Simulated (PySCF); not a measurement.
Match the calculated data to a structure.

All candidates are C4H6SSi.

| technique | computed result |
| --- | --- |
| NMR, other nuclei | isotropic shieldings of nuclei other than C and H, by class: 448 (1 Si), 638 (1 S) ppm [GIAO PBE0/pcSseg-1] |
| 13C NMR | chemical shifts (computed TMS as zero) by class: 116.9 (1 C), 82.6 (1 C), 31.3 (1 C), 23.0 (1 C) ppm [GIAO PBE0/pcSseg-1] |
| UV, first state | lowest singlet excitation: 4.49 eV (276 nm, f = 0.006) [TDDFT CAM-B3LYP/def2-SVPD] |
| 1H NMR | chemical shifts (computed TMS as zero) by class: 4.22 (3 H), 3.27 (1 H), 2.62 (1 H), 2.54 (1 H) ppm [GIAO PBE0/pcSseg-1] |
| UV, strongest line | among the 8 lowest singlet transitions: S3 at 5.87 eV (211 nm, f = 0.060) [TDDFT CAM-B3LYP/def2-SVPD] |
| Rotational structure | rotational constants A, B, C: 8.358, 0.818, 0.788 GHz [GFN2-xTB] |
| Triplet | lowest triplet excitation (Tamm–Dancoff): 4.00 eV [TDA CAM-B3LYP/def2-SVPD] |
| Dipole | 1.56 D [CAM-B3LYP/def2-SVPD] |
| Polarisability | 95.1 au [CAM-B3LYP/def2-SVPD] |

The electronic properties come from PySCF, for the isolated species, density fitting. Levels stand in brackets. Geometry: GFN2-xTB; no solvent, vibrations or thermal averaging. NMR classes are plain means over equivalent atoms (diastereotopic ones count apart unless rotation or inversion swaps them), as if these changed places fast.

Question: Which candidate is it?
A. `[SiH3]C#C[C@@H]1CS1`
B. `S[SiH]1C=CC=C1`
C. `C#C[C@H]1CS[SiH2]1`

Answer: A. It is `[SiH3]C#C[C@@H]1CS1`. Numbering: `[SiH3:1][C:2]#[C:3][C@@H:4]1[CH2:5][S:6]1`. Its formula, C4H6SSi, gives 3 degrees of unsaturation: 1 ring and 2 π bonds in the structure found. 4 carbons fall into 4 classes; from least to most shielded: alkyne carbon [C3] (116.9 ppm), alkyne carbon [C2] (82.6 ppm), ring sp3 carbon bound to sulfur [C5] (31.3 ppm), ring sp3 carbon bound to sulfur [C4] (23.0 ppm). Hydrogen classes from least to most shielded: 3 H on an SiH3 silicon, Si1 (4.22 ppm), 1 H on an sp3 carbon bound to sulfur, C4 (3.27 ppm), 1 H on an sp3 carbon bound to sulfur, C5 (2.62 ppm), 1 H on an sp3 carbon bound to sulfur, C5 (2.54 ppm). The other shieldings belong to: 448 ppm, SiH3 silicon [Si1]; 638 ppm, sulfide sulfur [S6]. The optimised geometry has point group C1 and is an asymmetric top.

The others, at the same levels:
- `C#C[C@H]1CS[SiH2]1` fails: its computed 13C shifts are 88.8 (1 C), 80.4 (1 C), 38.6 (1 C), 19.6 (1 C) ppm, 1H shifts are 5.53 (1 H), 5.51 (1 H), 3.65 (1 H), 3.59 (1 H), 3.29 (1 H), 1.98 (1 H) ppm and lowest singlet excitation is 5.18 eV (239 nm, f = 0.001) (against 4.49 eV).
- `S[SiH]1C=CC=C1` fails: it has 2 carbon classes against 4; its computed 13C shifts are 154.9 (2 C), 137.7 (2 C) ppm, 1H shifts are 7.15 (2 H), 6.11 (2 H), 5.20 (1 H), 0.12 (1 H) ppm and lowest singlet excitation is 4.07 eV (305 nm, f = 0.023) (against 4.49 eV).

Each candidate is one conformer, not necessarily the lowest. The conformers computed, where there is a choice (atom-mapped SMILES and torsion angles):
- `[SH:1][SiH:2]1[CH:3]=[CH:4][CH:5]=[CH:6]1`: H–S1–Si2–C3 51°

Wall times with 12 atoms in the input: PBE0/pcSseg-1 NMR shielding (3 runs), 16 to 40 s each; TDDFT CAM-B3LYP/def2-SVPD (3 runs), 48 to 58 s each. They ran on one thread of Arm Neoverse N1 or Arm Neoverse V1. This isn't a like-for-like benchmark. The hosts were shared with other jobs.
